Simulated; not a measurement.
Calculated with an electronic-structure code (gas phase, PBE0-D4/def2-TZVP geometries, no zero-point term in ΔE). CBS: MP2 limit from def2 TZ/QZ plus the TZ coupled-cluster correction, frozen cores. Functionals use def2-TZVPP. B3LYP here is the variant with VWN-RPA as its local correlation; programs differ in this. For Br outer-core shells are correlated without core-valence functions, which leaves a few kJ/mol of doubt a bond. Scalar relativity is left out up to krypton. Each species was taken in one conformer, which may not be the lowest.

`O[CH2][Zn][SH]` + `Cl[SiH2]Br` → `[SH][Zn][Cl]` + `OC[SiH2]Br`  (redistribution)

`O[CH2][Zn][SH]`:

Cartesian coordinates in Å:
```
O 1.125 -1.414 0.904
C 0.882 -0.638 -0.265
Zn -0.383 0.849 0.018
S -1.767 2.484 0.424
H 0.328 -1.903 1.119
H 0.579 -1.268 -1.111
H 1.845 -0.202 -0.541
H -2.609 2.092 -0.548
```

`Cl[SiH2]Br`:

Z-matrix (Å, degrees):
```
Si
Cl 1 2.041
Br 1 2.206 2 110.4
H 1 1.476 2 108.5 3 -118.6
H 1 1.476 2 108.5 3 118.6
```

`[SH][Zn][Cl]`:

```xyz
4

S    -0.858   -1.048   -0.886
Zn    0.110    0.646    0.023
Cl    1.039    2.313    0.888
H    -0.290   -1.910   -0.024
```

`OC[SiH2]Br`:

Cartesian coordinates in Å:
```
O -0.073 -1.405 -1.039
C -0.679 -0.205 -0.602
Si 0.188 0.526 0.903
Br 2.341 0.714 0.338
H 0.862 -1.233 -1.191
H -1.710 -0.450 -0.328
H -0.737 0.546 -1.403
H -0.319 1.879 1.243
H 0.126 -0.372 2.079
```

| level | ΔE (kJ/mol) | difference from CCSD(T)/CBS |
| --- | --- | --- |
| ωB97X-V | -69.0 | 1.4 |
| B2PLYP | -62.3 | 8.1 |
| PBE | -53.1 | 17.3 |
| r2SCAN | -61.5 | 8.9 |
| PBE0 | -64.2 | 6.2 |
| B3LYP | -60.2 | 10.2 |
| CCSD/def2-TZVPP | -69.7 | 0.7 |
| CCSD(T)/def2-TZVPP | -66.2 | 4.2 |
| SCS-MP2/def2-QZVPP | -66.8 | 3.6 |
| CCSD/CBS(def2) | -73.9 | -3.5 |
| CCSD(T)/CBS | -70.4 | 0 |

Largest T1 diagnostic among the species: 0.014.

From PBE to PBE0 (25 % exact exchange), in def2-TZVPP and without D4, ΔE moves by −11.1 kJ/mol. In def2-TZVPP, CCSD(T) changes the Hartree–Fock value by +25.3 kJ/mol (the triples alone add +3.5 kJ/mol) and MP2 changes it by +30.7 kJ/mol.

CCSD(T)/CBS has its own doubt, a few kJ/mol and more with outer-core shells, so smaller differences from it don't rank the levels.

Wall-clock times of runs on species here (4 to 9 atoms): PBE0-D4/def2-TZVPP single point (4 runs), 1.2 to 3 s each; wB97X-V/def2-TZVPP single point (4 runs), 2.7 to 7.5 s each; MP2/def2-QZVPP single point (2 runs), 11 to 19 s each; PBE0-D4/def2-TZVP relaxation (4 runs), 7 to 44 s each; PBE0-D4/def2-TZVP vibrational analysis (3 runs), 20 to 97 s each; CCSD(T)/def2-TZVPP single point (2 runs), 11 s to 2 min each. They ran on 2 to 4 threads of Arm Neoverse V1 or Arm Neoverse V2 (where recorded). Some hosts were shared with other jobs. The program was a development build.
